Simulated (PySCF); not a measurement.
Working out the ionisation energy of Rn⁺

Rn⁺ [Xe] 4f14 5d10 6s2 6p5 (2P) → Rn²⁺ [Xe] 4f14 5d10 6s2 6p4 (3P). Calculation: PySCF 2.14, in cc-pVDZ-PP with ECP60MDF (4s3p2d, 23 functions); a scalar-relativistic core potential. Frozen: 5s2 5p6 5d10. Energies in hartree (1 hartree = 27.21139 eV):

```json
{"part": "UHF", "Rn⁺ (lower)": "-287.137865", "Rn²⁺ (upper)": "-286.442671"}
{"part": "CCSD correlation", "Rn⁺ (lower)": "-0.075178", "Rn²⁺ (upper)": "-0.058248"}
{"part": "(T)", "Rn⁺ (lower)": "-0.000523", "Rn²⁺ (upper)": "-0.000419"}
```

**Question.** What does Hartree-Fock give?

**Answer.** (-286.442671) − (-287.137865) = 0.695194 hartree = 18.917 eV.

**Question.** What do CCSD and CCSD(T) give?

**Answer.** The CCSD correlation energies differ by 0.016930 hartree = 0.461 eV and the triples by 0.000104 hartree = 0.003 eV, so CCSD gives 19.378 eV and CCSD(T) 19.381 eV.

Reference: 18.99 ± 0.06 eV (theoretical estimate listed by NIST; NIST Atomic Spectra Database, ionization energies), between the lowest levels; spin-orbit coupling is absent from the calculation.

A double-zeta basis recovers only part of the correlation energy.

What remains against the reference includes basis incompleteness, the frozen core and higher excitations.

Timing: of two of the runs behind this (PySCF), the shorter took 0.1 s of wall time and the longer 0.11 s, on one thread of Arm Neoverse V1. The hosts were shared with other jobs, which can slow a run. Work shared with other runs, such as the integrals, isn't counted.
